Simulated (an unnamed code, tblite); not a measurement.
Removing and adding an electron: `c1ccc(-c2ccc(-c3cccnc3)nc2)nc1`. Total charge 0; singlet. Geometry: PBE-D4/def2-SVP. The unnamed code, gas phase; energy differences of separate SCF runs; the oxidised species was run as a doublet alone; the reduced species was run as a doublet alone.

The xTB rows come from tblite. Single mean-field runs in def2-TZVP are fitted with def2-universal-jkfit. HOMO above LUMO, or a gap near zero within one spin, warns that the state may not be the lowest or that an electron is smeared out.

(1) Estimate orbital energies and vertical ionisation energies and electron affinities at: GFN1-xTB; GFN2-xTB; PBE-D4/def2-TZVP; PBE0-D4/def2-TZVP.

Answers

(1) 
```tsv
level	−HOMO (eV)	vertical IE (eV)	−LUMO (eV)	vertical EA (eV)	HOMO–LUMO gap (eV)	IE − EA (eV)	remarks
GFN1-xTB	11.28	13.29	8.62	6.59	2.65	6.70	–
GFN2-xTB	9.97	12.07	7.85	5.79	2.12	6.28	–
PBE-D4/def2-TZVP	5.78	7.73	2.85	1.03	2.93	6.70	HOMO above zero (-1 doublet), gap within one spin near zero (+1 doublet)
PBE0-D4/def2-TZVP	6.56	7.90	2.09	0.87	4.48	7.03	HOMO above zero (-1 doublet)
```

   A HOMO above zero means that the electron is unbound at that level or that self-interaction error raises the level; the energy of removing that electron tells which. Raw xTB energy differences between charge states are shifted by several eV; the methods need an empirical correction for them. Sets without diffuse functions give affinities that are too small.

The unnamed code was a development build.
